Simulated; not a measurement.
A set of 12 reactions (substitution), with CCSD(T)/CBS values in kJ/mol:

```csv
reaction,ΔE
`C[CH](C)[SbH2]` + `SS` → `CSS` + `C[CH2][SbH2]`,-2.5
`C=C=C(O)[SiH2]S` + H–F → `C=C=C(O)F` + `[SiH3]S`,93.2
`BC(O)=[Se]` + NH₃ → `BC(N)=[Se]` + H₂O,-63.4
`[F][Zn][CH2]Cl` + NH₃ → `N[CH2][Zn][F]` + HCl,25.4
`C[O][Ga]([O]C)[O]C` + `N[SiH](N)[SiH3]` → `CN[SiH](N)[SiH3]` + `C[O][Ga]([OH])[O]C`,-22.1
`F[CH]([SiH3])[GaH2]` + `OCF` → `FCOC(F)[SiH3]` + `[GaH3]`,39.8
`C#C[CH](C)[SnH3]` + HCl → `C#C[CH](Cl)[SnH3]` + CH₄,28.4
`[CH3][InH][CH3]` + `N[Si](O)(O)O` → `CO[Si](N)(O)O` + `[CH3][InH2]`,84.5
`N=C(N)[Se][SiH3]` + H₂Se → `N=C(N)[SeH]` + `[SiH3][SeH]`,3.3
`[CH3][GeH]([NH2])[NH2]` + `F[SiH]([SiH3])S` → `CS[SiH](F)[SiH3]` + `[NH2][GeH2][NH2]`,51.6
`C[O][Ga]([O]C)[O]C` + `NCSS` → `CNCSS` + `C[O][Ga]([OH])[O]C`,-37.3
`C[O][Zr]([CH3])([I])[I]` + `C[O][Ga]([OH])[OH]` → `C[O][Ga]([OH])[O]C` + `[CH3][Zr]([OH])([I])[I]`,24.3
```

Gas-phase electronic energies from the program, PBE0-D4/def2-TZVP geometries. CCSD(T)/CBS is the MP2 limit (def2-TZVPP, def2-QZVPP) plus CCSD(T) − MP2 in def2-TZVPP, frozen cores. This one scheme is used for every species. DFT in def2-TZVPP. B3LYP here is the variant with VWN-RPA as its local correlation; programs differ in this. Elements past krypton have def2 core potentials. For Ga, Ge, I, In, Sb, Se, Sn, Zr outer-core shells are correlated without core-valence functions, which leaves a few kJ/mol of doubt a bond. Scalar relativity is left out up to krypton. Each species was taken in one conformer, which may not be the lowest. Close contacts that the SMILES don't draw, and that count in the energies: Se···B 2.31 Å in `BC(O)=[Se]`; Se···B 2.27 Å in `BC(N)=[Se]`.

Problem. Give the mean, mean absolute and largest difference (level minus CCSD(T)/CBS, kJ/mol) for: r2SCAN-D4, B3LYP-D4, ωB97M-V, B2PLYP, PBE, r2SCAN, B3LYP, HF/def2-TZVPP, MP2/def2-TZVPP, SCS-MP2/def2-TZVPP, HF/def2-QZVPP, MP2/def2-QZVPP, SCS-MP2/def2-QZVPP, MP2/CBS(def2). (Best estimate.)

Solution. The program gave:
```
             level  mean  mean absolute  largest
         r2SCAN-D4  -3.8            5.2    -18.9
          B3LYP-D4  -4.1            5.8    -14.7
           ωB97M-V  -3.7            4.4    -16.6
            B2PLYP  -3.1            5.0    -15.8
               PBE  -4.5            6.4    -23.9
            r2SCAN  -4.0            5.7    -21.5
             B3LYP  -5.3            8.1    -27.8
     HF/def2-TZVPP  -7.6           11.1    -34.8
    MP2/def2-TZVPP   1.0            3.0      6.1
SCS-MP2/def2-TZVPP  -1.1            2.3     -7.5
     HF/def2-QZVPP  -7.6           11.2    -34.3
    MP2/def2-QZVPP   1.6            3.3     10.8
SCS-MP2/def2-QZVPP  -0.6            1.0     -3.3
     MP2/CBS(def2)   1.9            4.3     14.2
```

The largest T1 diagnostic in the set is 0.019, for `BC(O)=[Se]` (customary mark 0.02).

CCSD(T)/CBS is a level of theory with its own doubt, and the functionals carry their triple-zeta basis error, so these figures describe this set and don't rank the functionals.

Wall-clock times of runs on species here (2 to 16 atoms): PBE0-D4/def2-TZVPP single point (43 runs), 0.15 to 14 s each on 2 to 4 threads, plus one NVIDIA H100 GPU for 7 of the runs; r2SCAN-D4/def2-TZVPP single point (43 runs), 0.45 to 17 s each on 2 to 4 threads, plus one NVIDIA H100 GPU for 7 of the runs; CCSD(T)/def2-QZVPP single point (8 runs), 0.75 to 29 s each on 2 threads; wB97M-V/def2-TZVPP single point (43 runs), 0.55 to 39 s each on 2 to 4 threads, plus one NVIDIA H100 GPU for 7 of the runs; PBE0-D4/def2-TZVP relaxation (43 runs), 0.65 s to 4.6 min each on 2 to 4 threads, plus one NVIDIA H100 GPU for 8 of the runs; PBE0-D4/def2-TZVP vibrational analysis (29 runs), 0.8 s to 4.1 min each on 2 to 4 threads, plus one NVIDIA H100 GPU for 2 of the runs. They ran on various AMD EPYC, Arm Neoverse and Intel Xeon processors (where recorded). Some hosts and some GPUs were shared with other jobs. The program was a development build.
